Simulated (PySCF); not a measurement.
H₈Al₂N₂, singlet, geometry from GFN2-xTB (such geometries of metal compounds can be far from the true shape). Base run: DF-HF/def2-SVP run with PySCF.

Input for PySCF:
```python
from pyscf import gto, scf

mol = gto.Mole()
mol.atom = '''
    Al    1.39949262   -0.05426452   -0.08274767
    Al   -1.40111395    0.05296653   -0.04945354
    N     0.05337804    1.37265643    0.06906683
    H     0.07660763    2.17480882   -0.56043430
    H     0.07974619    1.76790285    1.01410143
    H     2.23319363   -0.07263054    1.22511740
    H     2.02818604   -0.09276494   -1.49292128
    N    -0.05133783   -1.37102310    0.09728935
    H    -0.08980404   -2.18537348   -0.51558383
    H    -0.05442858   -1.74763430    1.05026356
    H    -2.20249696    0.09720542    1.27784972
    H    -2.06420809    0.06392672   -1.44427014
'''
mol.basis = 'def2-svp'
mol.verbose = 4
mol.build()

mf = scf.RHF(mol)
mf = mf.density_fit(auxbasis='def2-universal-jkfit')
mf.kernel()
```

Variants of this job, named by their change:

| change | ΔE vs base (mEh) | SCF cycles |
|---|---|---|
| base | 0.000 | 9 |
| diis_space = 4 | 0.000 | 9 |
| level_shift = 0.1 (with mf.max_cycle = 100) | 0.000 | 9 |
| DIIS = ADIIS | 0.000 | 14 |
| DIIS = EDIIS | 0.000 | 22 |
| diis = off (with mf.max_cycle = 100) | 0.000 | 17 |
| diis = off; damp = 0.3 (with mf.diis_start_cycle = 200; with mf.max_cycle = 150) | 0.000 | 15 |
| diis_space = 20 | 0.000 | 9 |
| level_shift = 0.3 (with mf.max_cycle = 100) | 0.000 | 11 |
| solver = newton | 0.000 | - |
| damp = 0.5; diis_start_cycle = 5 | 0.000 | 11 |
| init_guess = huckel | 0.000 | 9 |
| level_shift = 0.5 (with mf.max_cycle = 100) | 0.000 | 14 |
